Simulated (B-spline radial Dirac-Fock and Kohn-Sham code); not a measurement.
# X-ray lines that fill the L3 vacancy in Fr⁷⁺

System: francium as Fr⁷⁺, [Xe] 4f14 5d10 6s2.

Input of the calculation (task.json; shells as n, l, electrons):

```json
{"items": [{
  "Z": 87,
  "q": 7,
  "cfg": [[1, 0, 2], [2, 0, 2], [2, 1, 6], [3, 0, 2], [3, 1, 6], [3, 2, 10], [4, 0, 2], [4, 1, 6], [4, 2, 10], [4, 3, 14], [5, 0, 2], [5, 1, 6], [5, 2, 10], [6, 0, 2]],
  "A": 223,
  "rrms": 5.6951,
  "do": ["binding", "quiet", "decay"],
  "holes": ["K", "L1", "L2", "L3", "M1", "M2", "M3", "M4", "M5", "N1", "N2", "N3", "N4", "N5", "N6", "N7"]
}]}
```

Command: `python xray_run.py task.json out`

These are calculated numbers from an atomic code on a B-spline grid; the model is a relativistic independent-particle model: LDA orbitals of the hole state, radiative multipoles to third order, Auger rates from the Coulomb interaction with a continuum orbital, Dirac-Fock energies.

```csv
line,multipole,energy (eV),width (meV),share (%)
Lℓ,E1,10371.3,116,4.24
L3-M2,E2,10703.7,1.44,0.0524
L3-M3,E2,11362.4,1.30,0.0474
Lα2,E1,11893.9,214,7.80
Lα1,E1,12029.1,1880,68.6
Lβ6,E1,13869.7,29.5,1.07
Lβ15,E1,14423.2,41.2,1.50
Lβ2,E1,14454.4,376,13.7
L3-N7,E2,14775.2,2.42,0.0880
Lβ7,E1,14791.3,7.11,0.259
L3-O4,E1,14968.5,7.08,0.258
Lβ5,E1,14973.6,64.6,2.35
L3-P1,E1,15013.9,1.65,0.0602
```

The listed lines hold 100.0 % of the radiative rate. The radiative width is 2.75 eV in the length form and 2.79 eV in the velocity form; the two differ because the transition energies are not eigenvalue differences of the potential that gave the orbitals.
